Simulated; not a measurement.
Values are calculated unless marked as measured or tabulated.
Ra3+, 85 electrons, occupied as [Hg] 6p5 (the NIST ground configuration).

Level of theory: scalar-relativistic Kohn-Sham, r2SCAN, spin-polarised, spherical densities, finite nucleus; open shells are filled with parallel spins first (spin-orbit coupling, left out, can overturn this in heavy ions); meta-GGA in the generalised Kohn-Sham scheme; Fermi nuclear charge, rms radius 5.7211 fm (a radial shooting solver on a logarithmic mesh with Libxc functionals).

Energy parts (eV):
part                       energy
total                  -679308.77
kinetic                 784560.17
electron-nucleus      -1705711.07
Hartree                 253706.70
exchange-correlation    -11864.57

Orbitals (lengths in bohr, moments of r in powers of bohr; r(90%) holds 90 % of the orbital's charge):
| orbital | occ. | eigenvalue (eV) | r(90%) |
|---|---|---|---|
| 1s up | 1 | -104266.7 | 0.0269 |
| 1s down | 1 | -104266.7 | 0.0269 |
| 2s up | 1 | -19217.07 | 0.0954 |
| 2s down | 1 | -19217.06 | 0.0954 |
| 2p up | 3 | -16200.27 | 0.0922 |
| 2p down | 3 | -16200.24 | 0.0922 |
| 3s up | 1 | -4799.304 | 0.232 |
| 3s down | 1 | -4799.286 | 0.232 |
| 3p up | 3 | -3948.456 | 0.241 |
| 3p down | 3 | -3948.433 | 0.241 |
| 3d up | 5 | -3155.961 | 0.226 |
| 3d down | 5 | -3155.936 | 0.226 |
| 4s up | 1 | -1204.238 | 0.492 |
| 4s down | 1 | -1204.191 | 0.492 |
| 4p up | 3 | -924.7444 | 0.532 |
| 4p down | 3 | -924.6976 | 0.532 |
| 4d up | 5 | -624.1849 | 0.569 |
| 4d down | 5 | -624.1313 | 0.569 |
| 4f up | 7 | -299.9097 | 0.605 |
| 4f down | 7 | -299.8505 | 0.605 |
| 5s up | 1 | -270.8262 | 1.04 |
| 5s down | 1 | -270.6952 | 1.04 |
| 5p up | 3 | -187.4449 | 1.18 |
| 5p down | 3 | -187.3579 | 1.18 |
| 5d up | 5 | -95.0019 | 1.46 |
| 5d down | 5 | -94.8558 | 1.45 |
| 6s up | 1 | -59.5767 | 2.36 |
| 6s down | 1 | -58.6325 | 2.35 |
| 6p up | 3 | -39.9164 | 2.84 |
| 6p down | 2 | -38.8774 | 2.85 |

The highest occupied level is 6p down at -38.877 eV. Summed over all electrons, <r^2> = 51.18 bohr^2, which gives a Langevin (diamagnetic) susceptibility term of -40.5 x 10^-6 cm^3/mol. For comparison, the ionisation energy in NIST's Atomic Spectra Database is 41 eV (theoretical). In exact Kohn-Sham theory the highest level is minus the ionisation energy, but local and semilocal functionals leave it too shallow, through self-interaction and a potential that decays too fast; potentials with the right tail come closer. The electron density at the nucleus is 4.846e+06 e/bohr^3 (large components only).

The calculation behind this needed 0.24 s on one thread (processor not recorded).
